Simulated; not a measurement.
Values are calculated unless marked as measured or tabulated.
Species: Bi XIV. Configuration: [Xe] 4f14 5d2.

Level of theory: Dirac Kohn-Sham, exchange-only PBE, spin-unpolarised, spherical densities, finite nucleus; open shells fill j = l - 1/2 first; Fermi nuclear charge, rms radius 5.5211 fm (a radial shooting solver on a logarithmic mesh with Libxc functionals).

Energy parts (hartree):
total: -21519.1287
kinetic: 25149.1706
electron-nucleus: -53919.8771
Hartree: 7636.6273
exchange: -385.0495

Orbitals (lengths in bohr, moments of r in powers of bohr):
[
 {"orbital": "1s1/2", "occ.": "2", "eigenvalue (hartree)": "-3333.095", "<1/r>": "103.2"},
 {"orbital": "2s1/2", "occ.": "2", "eigenvalue (hartree)": "-605.7805", "<1/r>": "25.57"},
 {"orbital": "2p1/2", "occ.": "2", "eigenvalue (hartree)": "-582.6698", "<1/r>": "25.54"},
 {"orbital": "2p3/2", "occ.": "4", "eigenvalue (hartree)": "-497.4237", "<1/r>": "20.24"},
 {"orbital": "3s1/2", "occ.": "2", "eigenvalue (hartree)": "-152.9129", "<1/r>": "9.377"},
 {"orbital": "3p1/2", "occ.": "2", "eigenvalue (hartree)": "-142.4105", "<1/r>": "9.292"},
 {"orbital": "3p3/2", "occ.": "4", "eigenvalue (hartree)": "-123.3122", "<1/r>": "7.905"},
 {"orbital": "3d3/2", "occ.": "4", "eigenvalue (hartree)": "-106.0117", "<1/r>": "7.807"},
 {"orbital": "3d5/2", "occ.": "6", "eigenvalue (hartree)": "-101.9594", "<1/r>": "7.501"},
 {"orbital": "4s1/2", "occ.": "2", "eigenvalue (hartree)": "-41.80721", "<1/r>": "3.993"},
 {"orbital": "4p1/2", "occ.": "2", "eigenvalue (hartree)": "-37.22477", "<1/r>": "3.885"},
 {"orbital": "4p3/2", "occ.": "4", "eigenvalue (hartree)": "-32.50138", "<1/r>": "3.406"},
 {"orbital": "4d3/2", "occ.": "4", "eigenvalue (hartree)": "-25.02127", "<1/r>": "3.215"},
 {"orbital": "4d5/2", "occ.": "6", "eigenvalue (hartree)": "-24.13631", "<1/r>": "3.108"},
 {"orbital": "4f5/2", "occ.": "6", "eigenvalue (hartree)": "-14.41238", "<1/r>": "2.791"},
 {"orbital": "4f7/2", "occ.": "8", "eigenvalue (hartree)": "-14.20626", "<1/r>": "2.751"},
 {"orbital": "5s1/2", "occ.": "2", "eigenvalue (hartree)": "-14.08332", "<1/r>": "1.741"},
 {"orbital": "5p1/2", "occ.": "2", "eigenvalue (hartree)": "-12.40803", "<1/r>": "1.642"},
 {"orbital": "5p3/2", "occ.": "4", "eigenvalue (hartree)": "-11.35143", "<1/r>": "1.485"},
 {"orbital": "5d3/2", "occ.": "2", "eigenvalue (hartree)": "-8.80803", "<1/r>": "1.305"},
 {"orbital": "5d5/2", "occ.": "0", "eigenvalue (hartree)": "-8.63677", "<1/r>": "1.275"}
]

The highest occupied level is 5d3/2 at -239.68 eV. For comparison, the ionisation energy in NIST's Atomic Spectra Database is 252 eV (theoretical). In exact Kohn-Sham theory the highest level is minus the ionisation energy, but local and semilocal functionals leave it too shallow, through self-interaction and a potential that decays too fast; potentials with the right tail come closer. The density falls to 0.001 e/bohr^3 at r = 2.12 bohr. Summed over all electrons, <r^2> = 16.17 bohr^2, which gives a Langevin (diamagnetic) susceptibility term of -12.8 x 10^-6 cm^3/mol. The electron density at the nucleus is 2.969e+06 e/bohr^3.

Beside tabulated values, note that spin-unpolarised runs miss the spin-polarisation part of the exchange energy of open shells.

Timing: the calculation behind this needed 0.14 s on one thread (processor not recorded).
